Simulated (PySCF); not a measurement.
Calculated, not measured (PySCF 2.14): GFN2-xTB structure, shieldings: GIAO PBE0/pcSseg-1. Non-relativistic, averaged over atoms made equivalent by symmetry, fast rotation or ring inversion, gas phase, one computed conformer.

Scale: ¹H (σref 31.72), ¹³C (σref 186.93) vs TMS (reference shieldings calculated alike). Shifts are as computed. Against solution values, carbons near 30 ppm lie about +3 ppm off and those near 130 ppm about +5 ppm. Of 1211 compounds with measured shifts, 218 miss one by over three times the rms of a fit or turn the order of signals round; such compounds aren't used in these exercises.

(1) Order these molecules by the shift of their most deshielded carbon-bound hydrogen, lowest δ first.
A. C[C@H]1CC(=O)O1
B. FC(F)Cc1ccno1
C. C=COC(C)=O
D. C/C=C/P1(=O)CCOCC1

(2) How many ¹³C and ¹H signals does each give (equivalence by symmetry and fast rotation, but not about amide C–N or C=N bonds)? `C[C@H]1CC(=O)O1`, `C=COC(C)=O`, `C/C=C/P1(=O)CCOCC1`, `FC(F)Cc1ccno1`

Results:

(1) A (4.47 ppm, hydrogen on an sp3 CH bonded to O), D (7.13 ppm, hydrogen on an alkene CH), C (7.88 ppm, hydrogen on an alkene carbon bearing oxygen), B (8.29 ppm, hydrogen on an aromatic CH next to a ring nitrogen).

(2) C[C@H]1CC(=O)O1: 4 C, 4 H; C=COC(C)=O: 4 C, 4 H; C/C=C/P1(=O)CCOCC1: 5 C, 7 H; FC(F)Cc1ccno1: 5 C, 4 H.

Time and hardware: 4 timed runs behind this (PBE0/pcSseg-1 NMR shielding; inputs of 12 to 23 atoms) took 11 to 55 s of wall time each, on one thread of Arm Neoverse V2 (where recorded). Some hosts were shared with other jobs, which can slow a run.
